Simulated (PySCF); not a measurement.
Ligand exchange on a metal centre used in film growth or etching (Hf N(CH3)2-H). Gas-phase values, no solvent. One relaxed conformer stands for each flexible species; it need not be the lowest.

The charge on the central atom (Mulliken) from two functionals at the same geometries (r2SCAN-D4/def2-SVP), both in PySCF: PBE-D3(BJ)/def2-TZVP and B3LYP-D3(BJ)/def2-TZVP. B3LYP has the VWN-RPA correlation part, as in Gaussian. 

| species | PBE-D3(BJ)/def2-TZVP (e) | B3LYP-D3(BJ)/def2-TZVP (e) |
|---|---|---|
| 0 of 4 N(CH3)2 replaced by H | 0.71 | 1.01 |
| 2 of 4 N(CH3)2 replaced by H | 0.63 | 0.84 |
| 3 of 4 N(CH3)2 replaced by H | 0.64 | 0.80 |
| 4 of 4 N(CH3)2 replaced by H ([Hf(H)4]) | 0.69 | 0.82 |

Over these rows, drawn at random from the members with no instability flagged (it was tested for open shells, ions and some series alone), PBE minus B3LYP-D3(BJ): mean -0.20 e, from -0.30 e to -0.13 e.
